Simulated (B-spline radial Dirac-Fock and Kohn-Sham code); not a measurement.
# Conversion-electron coefficients: Ts, 20 keV

Z = 117 (tennessine), transition energy 20 keV. Calculated with a radial B-spline solver, using a Dirac-Hartree-Slater potential of the neutral atom with a Latter tail (no hole, which puts coefficients of high multipoles low close above an edge), finite nucleus with surface currents. The K shell is not open to conversion at this energy. Subshells that would emit electrons below 1 keV are left out.

```
subshell  electron energy (keV)     E1     E2        E3        E4     M1
      M1                   7.70  0.162   1130     34600    483000   1310
      M2                   8.18  0.319  34700  4.82e+06  1.73e+08    316
      M3                  11.64  0.778  25700  2.47e+06  8.13e+07   2.30
      M4                  12.45  0.586    508    654000  6.94e+08  0.430
      M5                  13.01  0.687    126  1.60e+06  7.71e+08  0.180
   total                          3.57  89000  1.45e+07  2.75e+09   2310
```

Problem. For a pure E3 transition, what fraction of decays emits a photon?

Solution. 1/(1 + α) = 6.88e-08 with the total α = 1.45e+07; the total includes the outer subshells that are not listed.
